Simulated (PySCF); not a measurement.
O2Si, charge +1, doublet, at a GFN2-xTB geometry (a state made from the parent by changing its charge; the spin is typed, not shown lowest).

The PySCF input:
```python
from pyscf import gto, scf, dft

mol = gto.M(
    atom='''
O    -1.48961561    0.17688023   -0.04245102
Si   -0.00491603   -0.05453814    0.03992787
O     1.49821866   -0.08143848   -0.02742276
''',
    basis='pcseg-1',
    charge=1,
    spin=1,
    verbose=4,
)

mf = dft.UKS(mol)
mf.xc = 'r2scan'
mf.kernel()
mf.analyze()
```

**Question.** What nuclear repulsion energy does R2SCAN/pcseg-1 run with PySCF give?

**Answer.** 90.0602 Eh

**Question.** Predict the number of basis functions from R2SCAN/pcseg-1.

**Answer.** 46

The nuclear repulsion energy follows from the nuclear charges and positions alone, and the number of basis functions from the elements and the basis set. Neither depends on the functional or on the state on which the SCF converges.
